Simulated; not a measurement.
Species: Th IV. Configuration: [Xe] 4f14 5d10 5f1 6s1.75 6p6 6f0.25 (fractional occupations, a model configuration). All-electron calculation, Dirac Kohn-Sham, HCTH/407, spin-unpolarised, spherical densities, point nucleus; open shells fill j = l - 1/2 first. Program: a radial shooting solver on a logarithmic mesh with Libxc functionals.

Radial electron density D(r) = 4 pi r^2 rho(r):

```
   r/bohr * D(r) (the largest magnitude, 170, reaches the edge; | marks zero)
 0.000558 |  *
0.0007746 |    *
 0.001075 |      *
 0.001481 |          *
 0.002056 |               *
 0.002854 |                      *
 0.003961 |                              *
 0.005455 |                                      *
 0.007573 |                                           *
  0.01051 |                                           *
  0.01459 |                                        *
   0.0201 |                                      *
   0.0279 |                                             *
  0.03873 |                                                      *
  0.05376 |                                                    *
  0.07404 |                                            *
   0.1028 |                                                  *
   0.1427 |                                                 *
   0.1981 |                                 *
   0.2727 |                                    *
   0.3786 |                              *
   0.5256 |              *
   0.7296 |          *
    1.013 |      *
    1.395 |  *
    1.936 | *
    2.688 *
    3.731 *
    5.139 *
    7.133 *
    9.903 *
```

D(r) has 4 maxima, at r = 0.00918, 0.0433, 0.121, 0.303 bohr, and minima at 0.0187, 0.0764, 0.216 bohr, inside which lie 2.07, 10.89, 30.20 electrons.

The calculation behind this took 0.34 s (wall time) on one thread (processor not recorded).
